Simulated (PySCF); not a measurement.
Simulated Si 2p region for `FC(F)(F)OBC[SiH3]`, binding energy against the vacuum level.

Every computed line was given a Gaussian of 1.0 eV full width at half maximum and an area set by the number of equivalent atoms (split 2:1 within a doublet); the highest printed point is 100. The calculation used delta-SCF UKS SCAN, pcX-2 on the ionised atom, pcseg-1 elsewhere, spin-free X2C (PySCF).

binding energy (eV), intensity and a bar:
```
    105.6          0 
    105.7          0 
    105.8          1 
    105.9          2 #
    106.0          4 #
    106.1          6 ##
    106.2         11 ###
    106.3         17 #####
    106.4         25 #######
    106.5         35 ###########
    106.6         47 ##############
    106.7         60 ##################
    106.8         73 ######################
    106.9         84 #########################
    107.0         93 ############################
    107.1         98 ##############################
    107.2        100 ##############################
    107.3         98 #############################
    107.4         93 ############################
    107.5         86 ##########################
    107.6         78 #######################
    107.7         68 ####################
    107.8         58 #################
    107.9         48 ##############
    108.0         39 ############
    108.1         30 #########
    108.2         22 #######
    108.3         16 #####
    108.4         11 ###
    108.5          7 ##
    108.6          4 #
    108.7          2 #
    108.8          1 
    108.9          1 
    109.0          0 
    109.1          0
```

Q: How many maxima does the curve show, and how many computed lines lie under it?

A: The curve has 1 maximum (at 107.2 eV). Under it lie 2 lines from 1 inequivalent silicon site, drawn as a 2p3/2, 2p1/2 pair. At this width some lines have no maximum of their own.

Q: Decompose the envelope and assign each component. Numbering: `[F:1][C:2]([F:3])([F:4])[O:5][BH:6][CH2:7][SiH3:8]`.

A: 
```
position (eV)  relative area      line  atoms   environment
       107.06           0.67  Si 2p3/2    Si8  SiH3 silicon
       107.69           0.33  Si 2p1/2    Si8  SiH3 silicon
```

Shake-up satellites, vibrational structure and lifetime widths aren't simulated. The 2p values aren't plain energy differences: one relaxed spin-free 2p hole is combined with a matrix within the shell (ground-state 2p orbital-energy differences and spin–orbit coupling). 2p3/2, the mean of its two sublevels, lies a third of the splitting below the shell's mean and 2p1/2 two thirds above it; the statistical areas are 2:1. 2p1/2 minus 2p3/2 (ligand field included): Si 0.62 eV. Geometry: PBE0-D3(BJ)/def2-SVP, one conformer, isolated molecule.

Conformer computed: `[F:1][C:2]([F:3])([F:4])[O:5][BH:6][CH2:7][SiH3:8]`: F1–C2–O5–B6 -63°, C2–O5–B6–C7 -4°, O5–B6–C7–Si8 -100°.

Time and hardware: the PySCF run behind this (14 atoms in its input) needed 74 s on one thread of Arm Neoverse V2, with a peak memory of 0.6 GiB. The host was shared, so the time is rough.
